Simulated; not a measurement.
CClF3, triplet, at the geometry of the source list (a higher spin typed on purpose: for a closed-shell molecule this is an excited state), with bond 4-2 at 1.8 times its length.

Input for the program:
Input:
```yaml
crystal:
  periodic: [false, false, false]
  atoms:
    - {symbol: F, position_ang: [-0.57610000, -0.63500000, -1.04370000]}
    - {symbol: C, position_ang: [-0.07440000, -0.00180000, 0.00350000]}
    - {symbol: F, position_ang: [-0.57130000, 1.22370000, 0.02310000]}
    - {symbol: F, position_ang: [-0.79620000, -1.12968000, 1.97180000]}
    - {symbol: Cl, position_ang: [1.69720000, 0.04150000, -0.08000000]}
basis:
  gaussian:
    orbitals: STO-3G
hamiltonian:
  xc: b3lyp
magnetization: {spin_polarized: true, initial_magnetization: 2}
scf: {lower_state_search: off}
```

What total energy does B3LYP/STO-3G give?

-787.7980 Eh

Give the <S^2> at the level B3LYP/STO-3G.

2.001

What is the computed number of basis functions (B3LYP/STO-3G)?

29
